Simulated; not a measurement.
A structure relaxed at PBE-D4/def2-SVP, charge 0, singlet:

```xyz
8

Zr    0.056    0.040   -1.009
C    -0.065   -0.046    1.169
H     0.817    0.452    1.630
H    -0.092   -1.103    1.517
H    -0.985    0.465    1.530
Cl   -1.843   -1.107   -1.766
Cl    2.073   -1.028   -1.546
Cl    0.039    2.327   -1.525
```

Question: Give its formula, name or SMILES.

Answer: ZrMeCl3 (CH3Cl3Zr).

Question: Summarise the bond lengths by kind (pairs closer than 1.2 times the sum of covalent radii, bridged metal pairs left out).

Answer: 3 × Cl–Zr 2.34 Å; 1 × C–Zr 2.18 Å; 3 × C–H 1.11 Å. The metal has 4 neighbours: C 2.18 Å, Cl 2.34 Å, Cl 2.34 Å, Cl 2.34 Å.

In the def2 sets Zr takes a core potential; there is no spin–orbit coupling. The relaxation made no stability test and no search for a lower SCF solution.

Cost: the PBE-D4/def2-SVP relaxation behind this (8 atoms in its input) took 6 s of wall time on 4 threads of Arm Neoverse V1. The host was shared, and the program was a development build.
